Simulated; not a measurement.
Reactions of CH5BO2, SMILES `OBCO`.

Gas-phase electronic energies from the program, PBE0-D4/def2-TZVP geometries. CCSD(T)/CBS adds triple-zeta CCSD(T) − MP2 to the extrapolated MP2 energy (def2 sets, frozen cores). This one scheme is used for every species. DFT in def2-TZVPP. For Ga outer-core shells are correlated without core-valence functions, which leaves a few kJ/mol of doubt a bond. Scalar relativity is left out up to krypton. One conformer a species, not always the lowest.

```tsv
reaction	CCSD(T)/CBS(def2) (kJ/mol)
`OBCO` + H₂O → `OBO` + CH₃OH	?
`OBCO` + NH₃ → `NBO` + CH₃OH	-108
`OBCO` + `N[SiH3]` → `OBN[SiH3]` + CH₃OH	-113
`OBCO` + `[CH3][AlH2]` → `[CH3][AlH][BH]O` + CH₃OH	?
`OBCO` + `C[SiH](N)[GaH2]` → `NB(O)CO` + `C[SiH2][GaH2]`	-58
`OBCO` + `N=C=O` → `O=C=NCO` + `BO`	51
`OBCO` + CH₄ → `CBCO` + H₂O	144
`OBCO` + H–F → `OCF` + `BO`	54
```

(1) Fill in the missing values. (Estimate.)

Largest T1 diagnostic: 0.018, for `N=C=O`.

Results:

(1) The program gave: `OBCO` + H₂O → `OBO` + CH₃OH: -128.1 kJ/mol; `OBCO` + `[CH3][AlH2]` → `[CH3][AlH][BH]O` + CH₃OH: +51.5 kJ/mol.

Wall times of runs on species here (2 to 12 atoms): PBE0-D4/def2-TZVPP single point (20 runs), 0.15 to 4.9 s each; PBE0-D4/def2-TZVP vibrational analysis (19 runs), 0.8 s to 3 min each. They ran on 2 to 4 threads of various AMD EPYC, Arm Neoverse and Intel Xeon processors (where recorded). Some hosts were shared, and the program was a development build.
